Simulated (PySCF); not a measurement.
**[Zn(N(CH3)2)2] (charge 0, multiplicity 1)**

Method: TPSSh-D3(BJ)/def2-TZVP // PBE-D3(BJ)/def2-SVP run with PySCF 2.14.0.

```
Item                                                                       Value
----------------------------------------  --------------------------------------
HOMO                                                                    -5.04 eV
dipole moment                                                             0.20 D
HOMO–LUMO gap                                                            4.46 eV
LUMO                                                                    -0.58 eV
charge on the central atom (Mulliken)                                     0.16 e
charge on the central atom (meta-Löwdin)                                  1.12 e
total energy                                                       -2048.6536 Ha
cost                                      about 20 core-minutes (a rough figure)
```

```xyz
19

Zn     0.0583    -0.0526    -0.3436
N      1.8297    -0.1736     0.0339
C      2.5337     0.8274     0.7987
C      2.7044    -1.1223    -0.6114
H      3.1629     0.3707     1.6061
H      3.2320     1.4493     0.1775
H      1.8307     1.5275     1.2961
H      3.4160    -0.6463    -1.3377
H      3.3417    -1.6737     0.1278
H      2.1296    -1.8871    -1.1741
N     -1.7319     0.0856    -0.6098
C     -2.6935    -0.6819     0.1445
C     -2.3040     0.7597    -1.7498
H     -3.5259    -0.0410     0.5354
H     -3.1843    -1.4920    -0.4581
H     -2.2239    -1.1704     1.0235
H     -2.7663     0.0577    -2.4940
H     -3.1173     1.4707    -1.4506
H     -1.5414     1.3542    -2.2948
```
